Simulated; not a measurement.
Reactions of CH6OSSi, SMILES `O[SiH2]CS`.

Computed with an electronic-structure code on PBE0-D4/def2-TZVP structures; ΔE is electronic, products minus reactants. CCSD(T)/CBS is the MP2 limit (def2-TZVPP, def2-QZVPP) plus CCSD(T) − MP2 in def2-TZVPP, frozen cores. This one scheme is used for every species. One conformer a species, not always the lowest.

(1) Order these by ΔE at CCSD(T)/CBS, lowest first. (An estimate is asked.)
A. `O[SiH2]CS` + `COC1=NC1` → `O[SiH2]C1=NC1` + `COCS`
B. `O[SiH2]CS` + CH₃SH → `CSC[SiH2]O` + H₂S
C. `O[SiH2]CS` + `CN[SiH2]F` → `CN([SiH2]O)[SiH2]F` + CH₃SH
D. `O[SiH2]CS` + `CCCO` → `O[SiH2]O` + `CCCCS`
E. `O[SiH2]CS` + `CF` → `O[SiH](F)CS` + CH₄
F. `O[SiH2]CS` + `FC[SiH2]CS` → `O[SiH2][SiH2]CF` + `SCCS`
G. `O[SiH2]CS` + `[SiH3]P` → `O[SiH2][SiH2]P` + CH₃SH
H. `O[SiH2]CS` + `CC[SiH3]` → `[SiH3][SiH2]CS` + `CCO`

Largest T1 diagnostic: 0.013, for `O[SiH2][SiH2]P`.

Answers

(1) E (-61.6 kcal/mol), D (-37.8 kcal/mol), C (-16.1 kcal/mol), B (-2.3 kcal/mol), G (+2.2 kcal/mol), A (+6.2 kcal/mol), F (+11.2 kcal/mol), H (+41.2 kcal/mol).

Wall-clock times of runs on species here: PBE0-D4/def2-TZVP vibrational analysis (15 runs), 1.7 s to 4.7 min each. They ran on 2 to 4 threads of various AMD EPYC, Arm Neoverse and Intel Xeon processors (where recorded), plus one NVIDIA H100 GPU for one of the runs. Some shared hosts and GPUs; development build.
